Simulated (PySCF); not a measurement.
Here is a job for PySCF.
```python
from pyscf import gto, scf, dft

mol = gto.M(
    atom='''
Si   -0.000000   -0.000000   -0.548582
O     0.000000    0.000000    0.960019
''',
    basis='def2-sv(p)',
    charge=0,
    spin=0,
    verbose=4,
)

mf = dft.RKS(mol)
mf.xc = 'r2scan'
mf.kernel()
```

Predict the Mulliken (on the basis functions themselves) charges in atom order from R2SCAN/def2-SV(P) run with PySCF.

Si1 0.39, O2 -0.39

What dipole moment does R2SCAN/def2-SV(P) give?

2.50 D

What is the computed HOMO energy (R2SCAN/def2-SV(P))?

-7.62 eV

Estimate the nuclear repulsion energy that R2SCAN/def2-SV(P) returns for this input.

39.2866 Eh

Estimate the total energy that R2SCAN/def2-SV(P) returns for this input.

-364.496754 Ha

What number of basis functions does R2SCAN/def2-SV(P) give?

32
